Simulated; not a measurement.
Rn I, configuration [Rn]. Calculated with a radial shooting solver on a logarithmic mesh with Libxc functionals: Dirac Kohn-Sham, SOGGA, spin-unpolarised, spherical densities, finite nucleus; Fermi nuclear charge, rms radius 5.6915 fm.

X-ray form factor f0, the Fourier transform of the density (f0(0) = 86):

| sin(theta)/lambda (1/angstrom) | f0 (electrons) |
|---|---|
| 0.05 | 84.652 |
| 0.1 | 81.186 |
| 0.15 | 76.768 |
| 0.2 | 72.288 |
| 0.25 | 68.124 |
| 0.3 | 64.330 |
| 0.4 | 57.608 |
| 0.5 | 51.744 |
| 0.6 | 46.646 |
| 0.8 | 38.521 |
| 1 | 32.370 |
| 1.25 | 26.324 |
| 1.5 | 21.703 |
| 2 | 16.162 |

The run behind this took 0.13 s of wall time on one thread (processor not recorded).
